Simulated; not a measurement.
# Worked example: B(CH3)2(NH2) + BH(CH3)(SiH3) → B(CH3)2(SiH3) + BH(CH3)(NH2)

Species: B(CH3)2(NH2), singlet; BH(CH3)(SiH3), singlet; B(CH3)2(SiH3), singlet; BH(CH3)(NH2), singlet. The partners trade NH2 for SiH3; both sit on B, so the bond types are kept.

Shapes, held fixed at every level: PBE0-D4/def2-TZVP. Programs: an electronic-structure code. The zero-point and thermal change to 298 K, harmonic and unscaled (PBE0-D4/def2-TZVP), is +0.5 kJ/mol.

At CCSD(T)/CBS estimate; 1 Eh = 2625.50 kJ/mol:

| species | energy (Eh) |
| --- | --- |
| B(CH3)2(NH2) | -160.489878 |
| BH(CH3)(SiH3) | -356.105701 |
| B(CH3)2(SiH3) | -395.385824 |
| BH(CH3)(NH2) | -121.212672 |

Question: Work out ΔH(298 K) of the reaction at this level.

Answer: 
1. Products less reactants: (-395.385824) + (-121.212672) − [(-160.489878) + (-356.105701)] = -0.002917 Eh = -7.7 kJ/mol.
2. With the thermal change: -7.7 + (+0.5) = -7.2 kJ/mol.

Other levels give -9.2 (PBE0-D4/def2-TZVPP) to -3.2 kJ/mol (HF/def2-TZVPP). No measured value is set beside it here. The CBS estimate extrapolates MP2 from def2-TZVPP and def2-QZVPP and adds CCSD(T) − MP2 in the triple-zeta set, cores frozen.

Cost: 20 of the runs behind this (inputs of 9 to 13 atoms) took 1.4 s to 3.2 min of wall time each (median 3.3 s), on 2 to 4 threads of Arm Neoverse V2 (where recorded). Some hosts were shared with other jobs. The program was a development build.
